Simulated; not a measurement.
A set of 12 reactions (group exchange), with CCSD(T)/CBS values in kJ/mol:

```tsv
reaction	ΔE
`C[S][ZnH]` + `[SiH3]C1C=N1` → `[SiH3]C1N=[C]1[ZnH]` + CH₃SH	60.0
`[NH2][GaH2]` + `C[SiH3]` → `[SiH3][CH2][GaH2]` + NH₃	53.0
`BN1C[SiH2]1` + `FCCl` → `BC(F)Cl` + `C1N[SiH2]1`	133.7
`N[SiH2][Ga]([F])[SiH3]` + `N=C(N)F` → `N=C(N)[SiH2]N` + `[F][Ga]([F])[SiH3]`	-121.2
`B[SiH2]F` + `C[SiH](F)Cl` → `BC[SiH](F)Cl` + `F[SiH3]`	-40.3
`ClC[SiH](Cl)I` + CH₃NH₂ → `NC[SiH](Cl)I` + `CCl`	1.2
`SCBCl` + `C#N` → `N#CBCl` + CH₃SH	-33.4
`CB(Br)CF` + SiH₄ → `CB([SiH3])CF` + HBr	114.1
`F[B](F)[SnH3]` + `CC(C)I` → `CC(C)B(F)F` + `[SnH3][I]`	-157.9
`O/C(S)=[CH]/[AlH2]` + `CC[SiH2]F` → `C[CH]([AlH2])[SiH2]F` + `C=C(O)S`	8.5
`CCCCl` + `CCl` → `ClCCCCl` + CH₄	-13.9
`N#CN[SiH2]O` + `OC(F)F` → `O[SiH2]C(O)(F)F` + `N#CN`	100.5
```

Program: an electronic-structure code. Geometries: PBE0-D4/def2-TZVP. ΔE: electronic, gas phase. CCSD(T)/CBS is the MP2 limit (def2-TZVPP, def2-QZVPP) plus CCSD(T) − MP2 in def2-TZVPP, frozen cores. This one scheme is used for every species. Functionals use def2-TZVPP. B3LYP here is the variant with VWN-RPA as its local correlation; programs differ in this. Elements past krypton have def2 core potentials. For Br, Ga, I, Sn outer-core shells are correlated without core-valence functions, which leaves a few kJ/mol of doubt a bond. Scalar relativity is left out up to krypton. Each species was taken in one conformer, which may not be the lowest. Close contacts that the SMILES don't draw, and that count in the energies: Cl···B 2.15 Å in `BC(F)Cl`; F···Al 2.07 Å in `C[CH]([AlH2])[SiH2]F`.

Question: Give the mean, mean absolute and largest difference (level minus CCSD(T)/CBS, kJ/mol) for: PBE-D4, r2SCAN-D4, B3LYP-D4, ωB97X-V, B2PLYP, PBE, r2SCAN, HF/def2-TZVPP, MP2/def2-TZVPP, SCS-MP2/def2-TZVPP, HF/def2-QZVPP, SCS-MP2/def2-QZVPP, HF/CBS(def2), MP2/CBS(def2). (Best estimate.)

Answer: the program gave:
```csv
level,mean,mean absolute,largest
PBE-D4,-0.3,7.5,25.7
r2SCAN-D4,-0.2,4.6,15.3
B3LYP-D4,1.0,4.3,12.5
ωB97X-V,0.0,3.5,10.3
B2PLYP,1.3,3.6,8.5
PBE,0.4,8.4,27.6
r2SCAN,0.0,4.9,15.7
HF/def2-TZVPP,4.9,11.9,-30.8
MP2/def2-TZVPP,0.0,5.4,-11.0
SCS-MP2/def2-TZVPP,0.9,5.4,-8.9
HF/def2-QZVPP,4.6,11.8,-31.7
SCS-MP2/def2-QZVPP,0.5,4.4,-11.5
HF/CBS(def2),4.6,11.8,-31.8
MP2/CBS(def2),-0.3,4.0,-13.1
```

The largest T1 diagnostic in the set is 0.015, for `[F][Ga]([F])[SiH3]` (customary mark 0.02).

CCSD(T)/CBS is a level of theory with its own doubt, and the functionals carry their triple-zeta basis error, so these figures describe this set and don't rank the functionals.

Wall times of runs on species here (2 to 13 atoms): PBE-D4/def2-TZVPP single point (46 runs), 0.3 to 7.5 s each on 2 to 4 threads, plus one NVIDIA H100 GPU for one of the runs; r2SCAN-D4/def2-TZVPP single point (46 runs), 0.6 to 8.5 s each on 2 to 4 threads, plus one NVIDIA H100 GPU for one of the runs; MP2/def2-QZVPP single point (31 runs), 4.3 to 39 s each on 2 to 4 threads, plus one NVIDIA H100 GPU for one of the runs; PBE0-D4/def2-TZVP vibrational analysis (40 runs), 1.7 s to 3.3 min each on 2 to 4 threads, plus one NVIDIA H100 GPU for one of the runs. They ran on various AMD EPYC, Arm Neoverse and Intel Xeon processors (where recorded). Some hosts and some GPUs were shared with other jobs. The program was a development build.
